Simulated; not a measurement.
Ideal-gas functions of AsH₄NSi, SMILES `N1[SiH2][AsH]1` at 400 K and 1 bar, from a frequency run at PBE0-D4/def2-TZVP.

Molar mass 121.05 g/mol, point group C1 (symmetry number 1), electronic degeneracy 1, moments of inertia 33.893, 132.511, 154.709 u Å². Harmonic wavenumbers (cm⁻¹, unscaled): 369, 427, 464, 522, 605, 655, 712, 791, 879, 967, 1002, 2166, 2233, 2258, 3622.

Use S(trans) = R[1.5 ln M + 2.5 ln T − 1.1517]; rotational temperatures θ = 24.2544 K / I; S(rot) = R[ln(√π/σ · √(T³/θAθBθC)) + 1.5]; for each mode x = 1.438777 ν̃/T, S = R[x/(eˣ − 1) − ln(1 − e⁻ˣ)] and H = RT x/(eˣ − 1); 1 cm⁻¹ = 0.0119627 kJ/mol; R = 8.31446 J/(mol·K).

Question: By hand: the entropy, in J/(mol·K).

Answer: Translation 174.8. Rotation: θ = 0.7156, 0.183, 0.1568 K, giving 108.1. Vibration, mode by mode: 6.55, 5.52, 4.96, 4.20, 3.32, 2.88, 2.45, 1.96, 1.52, 1.18, 1.07, 0.03, 0.02, 0.02, 0.00, in all 35.7. Electronic 0.0. Sum 318.6 J/(mol·K).

Question: By hand: H − E and G − E in kJ/mol, counted from the electronic energy.

Answer: Zero-point energy ½ × 17672 × 0.0119627 = 105.7; thermal vibration 9.7; translation, rotation and pV give 4 RT = 13.3. H − E = 128.7 kJ/mol, and G − E = 128.7 − 400 × 318.6/1000 = 1.3 kJ/mol.

Vibration gives 11 % of the entropy. The sum counts one conformer and one mirror image; others add a mixing term.

Wall-clock times of runs on this molecule (7 atoms): PBE0-D4/def2-TZVP relaxation, 28 s; PBE0-D4/def2-TZVP vibrational analysis, 96 s. They ran on 2 threads of Arm Neoverse V1. The hosts were shared, so the times are rough. The program was a development build.
